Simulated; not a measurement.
Cl IV, configuration [He] 2s2 2p5 3s2 3p3 (not the ground configuration). Method: non-relativistic Kohn-Sham, exchange-only PBE, spin-unpolarised, spherical densities, point nucleus; computed with a radial shooting solver on a logarithmic mesh with Libxc functionals.

Local quantities along the radius. ELF = 1/(1 + alpha^2) is the electron localisation function; alpha = (tau - tau_W)/tau_unif compares the Pauli kinetic energy density with that of the uniform gas; s = |grad rho|/(2 (3 pi^2)^(1/3) rho^(4/3)) is the reduced gradient.

r (bohr)	ELF	alpha	s
0.005305	1.000	0.01040	0.3946
0.005981	1.000	0.01072	0.3976
0.006744	1.000	0.01111	0.4010
0.007543	1.000	0.01152	0.4046
0.008505	1.000	0.01205	0.4089
0.009589	1.000	0.01266	0.4139
0.01073	1.000	0.01335	0.4191
0.01209	1.000	0.01422	0.4255
0.01363	1.000	0.01528	0.4328
0.01525	1.000	0.01647	0.4405
0.0172	1.000	0.01804	0.4500
0.01939	1.000	0.01998	0.4609
0.02169	1.000	0.02226	0.4725
0.02445	0.999	0.02534	0.4868
0.02757	0.999	0.02935	0.5034
0.03083	0.999	0.03424	0.5211
0.03477	0.998	0.04123	0.5431
0.0392	0.997	0.05084	0.5686
0.04384	0.996	0.06329	0.5960
0.04943	0.993	0.08232	0.6298
0.05574	0.988	0.1105	0.6685
0.06234	0.978	0.1498	0.7092
0.07029	0.956	0.2144	0.7570
0.07925	0.909	0.3165	0.8066
0.08864	0.822	0.4653	0.8495
0.09995	0.665	0.7090	0.8814
0.1127	0.471	1.059	0.8811
0.126	0.322	1.452	0.8329
0.1421	0.233	1.812	0.7197
0.1602	0.215	1.910	0.5639
0.1792	0.256	1.704	0.4264
0.2021	0.366	1.317	0.3321
0.2278	0.523	0.9541	0.3041
0.2548	0.664	0.7110	0.3249
0.2873	0.769	0.5482	0.3801
0.324	0.826	0.4587	0.4582
0.3624	0.848	0.4234	0.5486
0.4086	0.842	0.4335	0.6656
0.4606	0.791	0.5138	0.8053
0.5152	0.663	0.7131	0.9503
0.5809	0.404	1.214	1.085
0.655	0.173	2.183	1.099
0.7326	0.095	3.082	0.8942
0.826	0.113	2.804	0.5390
0.9314	0.268	1.654	0.3316
1.042	0.553	0.8985	0.3320
1.175	0.775	0.5392	0.4444
1.324	0.853	0.4154	0.6086
1.481	0.865	0.3957	0.7971
1.67	0.841	0.4353	1.050
1.883	0.777	0.5362	1.387
2.106	0.665	0.7100	1.823
2.375	0.477	1.047	2.504
2.677	0.259	1.692	3.573
2.995	0.106	2.897	5.198
3.377	0.029	5.737	8.188
3.807	0.006	12.84	13.70
4.258	0.001	30.75	23.51
4.801	0.000	90.46	45.08

On this mesh the ELF has minima near r = 0.16, 0.73 bohr, which separate the shells, and maxima near 0.36 (0.85), 1.5 (0.86).

The calculation behind this took 0.07 s (wall time) on one thread of Arm Neoverse N1. The host was shared with other jobs.
